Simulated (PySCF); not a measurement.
C₂H₂F₃O₂, charge +3, singlet, at a GFN2-xTB geometry of the parent state (a state made from the parent by changing its charge); PySCF with M062X/3-21G.

Here is a job for PySCF.
```python
from pyscf import gto, scf, dft

mol = gto.M(
    atom='''
O     1.143908   -0.508028    1.525917
C     0.761351   -0.215173    0.480819
O     1.779577    0.010549   -0.623972
C    -0.663184    0.098301   -0.097993
F    -0.926334    1.377105    0.076635
F    -0.649952   -0.162145   -1.410060
F    -1.556010   -0.650249    0.495057
H     2.703004   -0.268661   -0.400639
H     1.510780   -0.132673   -1.566562
''',
    basis='3-21g',
    charge=3,
    spin=0,
    verbose=4,
)

mf = dft.RKS(mol)
mf.xc = 'm062x'
mf.kernel()
```

Write the output that PySCF gives for this input, abridged.


```
PySCF version 2.14.0

[INPUT] verbose = 4
[INPUT] num. atoms = 9
[INPUT] num. electrons = 54
[INPUT] charge = 3
[INPUT] spin (= nelec alpha-beta = 2S) = 0
[INPUT] symmetry False subgroup None
[INPUT] Mole.unit = angstrom
[INPUT] Symbol           X                Y                Z      unit          X                Y                Z       unit  Magmom
[...]
nuclear repulsion = 346.29023949466
number of shells = 39
number of NR pGTOs = 111
number of NR cGTOs = 67
basis = 3-21g
ecp = {}

******** <class 'pyscf.dft.rks.RKS'> ********
method = RKS
initial guess = minao
damping factor = 0
level_shift factor = 0
DIIS = <class 'pyscf.scf.diis.CDIIS'>
diis_start_cycle = 1
diis_space = 8
diis_damp = 0
SCF conv_tol = 1e-09
SCF conv_tol_grad = None
SCF max_cycles = 50
direct_scf = True
direct_scf_tol = 1e-13
XC library pyscf.dft.libxc version 7.1.2
    S. Lehtola, C. Steigemann, M. J. T. Oliveira, and M. A. L. Marques,  SoftwareX 7, 1–5 (2018)
XC functionals = m062x
    Y. Zhao and D. G. Truhlar,  Theor. Chem. Acc. 120, 215 (2008)
    Y. Zhao and D. G. Truhlar,  Theor. Chem. Acc. 120, 215 (2008)
radial grids:
    Treutler-Ahlrichs [JCP 102, 346 (1995); DOI:10.1063/1.469408] (M4) radial grids

becke partition: Becke, JCP 88, 2547 (1988); DOI:10.1063/1.454033
pruning grids: <function nwchem_prune>
grids dens level: 3
symmetrized grids: False
atomic radii adjust function: <function treutler_atomic_radii_adjust>
small_rho_cutoff = 0
Set gradient conv threshold to 3.16228e-05
Initial guess from minao.
tot grids = 118808
init E= -525.436951143661
[...]
cycle= 1 E= -521.585764995412  delta_E= 3.85  |g|=  1.5  |ddm|= 3.06
[...]
cycle= 2 E= -520.753721265312  delta_E= 0.832  |g|= 2.87  |ddm|= 3.38
[...]
cycle= 3 E= -522.166499882638  delta_E= -1.41  |g|= 0.487  |ddm|= 2.07
[...]
cycle= 4 E= -522.17296873765  delta_E= -0.00647  |g|= 0.461  |ddm|= 0.63
[...]
cycle= 5 E= -522.21353127145  delta_E= -0.0406  |g|= 0.0562  |ddm|= 0.333
[...]
cycle= 6 E= -522.213873395527  delta_E= -0.000342  |g|= 0.0368  |ddm|= 0.0548
[...]
cycle= 7 E= -522.214103229543  delta_E= -0.00023  |g|= 0.00577  |ddm|= 0.0273
[...]
cycle= 8 E= -522.214118537716  delta_E= -1.53e-05  |g|= 0.00365  |ddm|= 0.0106
[...]
cycle= 9 E= -522.214121982654  delta_E= -3.44e-06  |g|= 0.00118  |ddm|= 0.00334
[...]
cycle= 10 E= -522.21412410592  delta_E= -2.12e-06  |g|= 0.000961  |ddm|= 0.00444
[...]
cycle= 11 E= -522.214124711121  delta_E= -6.05e-07  |g|= 0.000491  |ddm|= 0.00178
[...]
cycle= 12 E= -522.214125268684  delta_E= -5.58e-07  |g|= 0.000171  |ddm|= 0.00287
[...]
cycle= 13 E= -522.214125386508  delta_E= -1.18e-07  |g|= 9.71e-05  |ddm|= 0.00142
[...]
cycle= 14 E= -522.214125407317  delta_E= -2.08e-08  |g|= 5.33e-05  |ddm|= 0.000574
[...]
cycle= 15 E= -522.214125411956  delta_E= -4.64e-09  |g|= 3.11e-05  |ddm|= 0.000276
[...]
cycle= 16 E= -522.21412541276  delta_E= -8.04e-10  |g|= 2.01e-05  |ddm|= 0.000104
[...]
Extra cycle  E= -522.214125413002  delta_E= -2.42e-10  |g|= 3.42e-05  |ddm|= 5.94e-05
converged SCF energy = -522.214125413002
```
